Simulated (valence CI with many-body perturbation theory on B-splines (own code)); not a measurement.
# Md87+: electric-dipole lines

Level of theory: configuration interaction combined with many-body perturbation theory (CI+MBPT): four valence electrons over a frozen Dirac-Fock core [Ne], a basis of 11 s, 11 p, 9 d, 7 f, 5 g, 2 h, 1 i functions for each j, with the one-electron correlation potential Σ1 (screened to all orders), the two-electron term Σ2, the three-electron term Σ3, Breit, model QED; selected single and double excitations, second order for the rest (own B-spline code, finite nucleus).

No measured spectrum was set against this ion. As an estimate, large intervals hold to a few tenths of a per cent, small ones and those within an open d or f shell to about a per cent.

Lines 1 to 50 of 275 in falling wavelength, among levels below 333.05 Ry, chosen from the strongest by gf and those to the six lowest levels. Wavelengths and rates use the calculated energies. Electric multipoles are in the length gauge, E1 and E2 with the static RPA response of the core. Weak lines are less certain than strong ones. Lines between different terms over intervals too small for the method are left out, as are lines whose strength nearly cancels. The highest levels of a list are the least certain.

Levels are named by their leading jj configuration (3d3/2^4 stands for four electrons in 3d with j = 3/2), which in mixed levels can hold well under half, so a name can repeat and another be missing. Letters in brackets count levels of one name in rising energy.

```tsv
λ vac (Å)	Upper	Lower	A (s⁻¹)	log gf	Branch %
58.92	(3p1/2^2 3p3/2 3d3/2) J=3	(3s^2 3d3/2^2) J=2	9.18e+09	-1.48	0.0
54.35	(3s 3p1/2^2 3d3/2) J=2	(3s^2 3p1/2 3d3/2) J=1	1.41e+10	-1.50	10.5
51.43	(3s 3p1/2 3p3/2 3d3/2) J=4	(3s^2 3p3/2 3d3/2) J=3	2.40e+10	-1.07	14.7
51.10	(3s 3p1/2 3d3/2^2) J=3	(3s 3p1/2 3p3/2 3d3/2) J=2 [d]	1.47e+10	-1.39	1.0
47.49	(3s 3p1/2 3p3/2 3d5/2) J=4 [b]	(3s^2 3p3/2 3d5/2) J=3	1.46e+10	-1.35	0.4
46.32	(3s 3p1/2 3d3/2^2) J=2 [b]	(3s^2 3d3/2^2) J=2	2.33e+10	-1.43	0.0
46.08	(3s 3p1/2 3p3/2 3d3/2) J=1 [c]	(3s^2 3p3/2 3d3/2) J=1	3.10e+10	-1.53	0.1
45.74	(3s 3p1/2 3p3/2 3d3/2) J=3 [a]	(3s 3p1/2 3p3/2^2) J=2 [b]	1.40e+10	-1.51	1.0
45.62	(3s 3p1/2 3p3/2 3d5/2) J=5	(3s^2 3p3/2 3d5/2) J=4	4.80e+10	-0.78	95.4
45.23	(3s 3p1/2 3p3/2^2) J=3	(3s^2 3p3/2^2) J=2	3.87e+10	-1.08	0.6
44.92	(3s 3p1/2^2 3p3/2) J=2	(3s^2 3p1/2 3p3/2) J=2	2.97e+10	-1.35	42.1
44.63	(3s 3p1/2 3p3/2 3d5/2) J=4 [c]	(3s^2 3p3/2 3d5/2) J=3	3.54e+10	-1.02	0.2
43.97	(3s 3p1/2 3p3/2 3d5/2) J=3 [b]	(3s^2 3p3/2 3d5/2) J=2	4.82e+10	-1.01	0.8
43.96	(3s 3p1/2 3p3/2 3d5/2) J=2 [c]	(3s^2 3p3/2 3d5/2) J=1	2.94e+10	-1.37	0.4
43.95	(3s 3p1/2 3d3/2^2) J=3	(3s 3p1/2 3p3/2 3d3/2) J=3 [c]	1.94e+10	-1.41	1.4
43.60	(3s 3p1/2 3p3/2 3d5/2) J=1 [c]	(3s^2 3p3/2 3d5/2) J=1	4.92e+10	-1.38	0.9
43.47	(3s 3p1/2^2 3d5/2) J=3	(3s^2 3p1/2 3d5/2) J=3	4.18e+10	-1.08	2.8
43.44	(3s 3p1/2 3p3/2 3d3/2) J=3 [c]	(3s^2 3p3/2 3d3/2) J=3	5.29e+10	-0.98	0.1
43.00	(3s 3p1/2^2 3p3/2) J=2	(3s^2 3p1/2 3p3/2) J=1	4.07e+10	-1.25	57.8
42.97	(3p1/2^2 3p3/2 3d3/2) J=1	(3s 3p1/2 3p3/2 3d3/2) J=1 [c]	5.38e+10	-1.35	0.5
42.88	(3s 3p1/2^2 3d5/2) J=3	(3s^2 3p1/2 3d5/2) J=2	6.51e+10	-0.90	4.4
42.30	(3p1/2^2 3p3/2^2) J=2	(3s 3p1/2 3p3/2^2) J=1 [a]	3.39e+10	-1.34	0.2
42.11	(3s 3p1/2 3p3/2 3d5/2) J=2 [b]	(3s^2 3p3/2 3d5/2) J=2	4.32e+10	-1.24	0.5
42.05	(3p1/2^2 3p3/2 3d3/2) J=2	(3s 3p1/2 3p3/2 3d3/2) J=3 [b]	3.52e+10	-1.33	0.2
41.91	(3s 3p1/2^2 3d3/2) J=1	(3s^2 3p1/2 3d3/2) J=2	8.12e+10	-1.19	61.6
41.57	(3p1/2^2 3p3/2^2) J=2	(3s 3p1/2 3p3/2^2) J=2 [b]	4.00e+10	-1.29	0.3
41.41	(3s 3p1/2 3p3/2 3d5/2) J=2 [c]	(3s^2 3p3/2 3d5/2) J=3	4.25e+10	-1.26	0.5
41.35	(3p1/2^2 3p3/2 3d3/2) J=3	(3s 3p1/2 3p3/2 3d3/2) J=2 [c]	2.64e+10	-1.32	0.1
41.19	(3s 3p1/2 3p3/2 3d5/2) J=2 [d]	(3s^2 3p3/2 3d5/2) J=1	3.66e+10	-1.33	0.1
41.14	(3s 3p1/2 3p3/2 3d5/2) J=3 [d]	(3s^2 3p3/2 3d5/2) J=3	4.92e+10	-1.06	0.1
40.98	(3s 3p1/2^2 3d3/2) J=1	(3s 3p1/2^2 3p3/2) J=1	3.35e+10	-1.60	25.5
40.94	(3s 3p1/2 3p3/2^2) J=2 [b]	(3s^2 3p3/2^2) J=2	5.99e+10	-1.12	0.3
40.64	(3s 3p1/2 3p3/2 3d5/2) J=4 [b]	(3s^2 3p3/2 3d5/2) J=4	2.62e+10	-1.23	0.6
40.34	(3s 3p1/2^2 3d5/2) J=2	(3s^2 3p1/2 3d5/2) J=3	9.39e+10	-0.94	5.9
40.29	(3s 3p1/2^2 3d3/2) J=2	(3s^2 3p1/2 3d3/2) J=2	7.09e+10	-1.06	52.8
40.27	(3s 3p1/2^2 3p3/2) J=1	(3s^2 3p1/2 3p3/2) J=2	8.82e+10	-1.19	1.2
40.25	(3s 3p1/2 3p3/2^2) J=1 [a]	(3s^2 3p3/2^2) J=2	5.06e+10	-1.43	0.4
40.23	(3p1/2^2 3p3/2 3d3/2) J=3	(3s 3p1/2 3p3/2 3d3/2) J=3 [c]	5.74e+10	-1.01	0.1
40.17	(3s 3p1/2 3d3/2^2) J=3	(3s 3p1/2 3p3/2 3d3/2) J=2 [b]	2.29e+10	-1.41	1.6
40.01	(3p1/2^2 3p3/2 3d3/2) J=1	(3p1/2^2 3p3/2^2) J=0	4.37e+10	-1.50	0.4
39.95	(3p1/2^2 3p3/2 3d3/2) J=2	(3s 3p1/2 3p3/2 3d3/2) J=2 [b]	6.72e+10	-1.09	0.3
39.93	(3s 3p1/2 3p3/2 3d3/2) J=1 [d]	(3s^2 3p3/2 3d3/2) J=2	4.25e+10	-1.52	0.0
39.83	(3s 3p1/2^2 3d5/2) J=2	(3s^2 3p1/2 3d5/2) J=2	2.44e+10	-1.54	1.5
39.43	(3s 3p1/2^2 3d3/2) J=2	(3s 3p1/2^2 3p3/2) J=1	2.54e+10	-1.53	18.9
39.41	(3s^2 3p1/2 3d3/2) J=2	(3s^2 3p1/2 3p3/2) J=2	2.68e+10	-1.51	99.8
39.35	(3s 3p1/2 3p3/2 3d3/2) J=2 [b]	(3s 3p1/2 3p3/2^2) J=2 [b]	5.72e+10	-1.18	0.3
39.11	(3p1/2^2 3p3/2 3d3/2) J=1	(3s 3p1/2 3p3/2 3d3/2) J=2 [b]	4.39e+10	-1.52	0.4
39.10	(3p1/2^2 3p3/2^2) J=0	(3s 3p1/2 3p3/2^2) J=1 [a]	1.82e+11	-1.38	1.1
38.95	(3s 3p1/2 3p3/2 3d5/2) J=2 [d]	(3s^2 3p3/2 3d5/2) J=3	3.10e+10	-1.45	0.1
38.93	(3s 3p1/2 3d3/2^2) J=2 [a]	(3s 3p1/2 3p3/2 3d3/2) J=3 [a]	4.43e+10	-1.30	2.1
```

(1) How does gf follow from A for the line at 39.11 Å?

## Answers

(1) gf = 1.4992 × (2J+1)_upper × A / σ², with σ = 2557200 cm⁻¹ and 2J+1 = 3: gf = 0.0302.

The calculation behind this took 3.5 min of wall time on one thread of Arm Neoverse V1. The host was shared with other jobs, which can slow a run.
